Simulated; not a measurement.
The numbers below are computed, except where a source is named.
Species: the neptunium ion Np9+. Configuration: [Hg] 5f1 6p3. Code: a radial shooting solver on a logarithmic mesh with Libxc functionals. Model: scalar-relativistic Kohn-Sham, PBE, spin-polarised, spherical densities, finite nucleus; open shells are filled with parallel spins first (spin-orbit coupling, left out, can overturn this in heavy ions); Fermi nuclear charge, rms radius 5.7436 fm.

Normalised radial functions P(r) = r R(r), r in bohr:

| r | 6s down | 5f up |
|---|---|---|
| 0.002624 | 0.1295 | 0.0000 |
| 0.004042 | 0.1470 | 0.0000 |
| 0.006225 | 0.1454 | 0.0000 |
| 0.009589 | 0.1045 | 0.0001 |
| 0.01477 | 0.0064 | 0.0006 |
| 0.02275 | -0.1348 | 0.0028 |
| 0.03505 | -0.2238 | 0.0117 |
| 0.05398 | -0.0980 | 0.0431 |
| 0.08315 | 0.2236 | 0.1333 |
| 0.1281 | 0.2455 | 0.3185 |
| 0.1973 | -0.2896 | 0.5195 |
| 0.3039 | -0.2708 | 0.4311 |
| 0.4681 | 0.5567 | -0.1699 |
| 0.721 | 0.1349 | -0.8800 |
| 1.111 | -1.0046 | -0.9982 |
| 1.711 | -0.7417 | -0.5307 |
| 2.635 | -0.1246 | -0.1068 |
| 4.059 | -0.0033 | -0.0049 |

6s down: eigenvalue -160.37 eV, 5 radial nodes at r = 0.0151, 0.0622, 0.160, 0.351, 0.754 bohr, <r> = 1.32 bohr, 90 % of the charge inside 1.84 bohr. 5f up: eigenvalue -122.15 eV, 1 radial node at r = 0.425 bohr, <r> = 1.11 bohr, 90 % of the charge inside 1.67 bohr.

Time and hardware: the run behind this took 0.26 s (wall time) on one thread (processor not recorded).
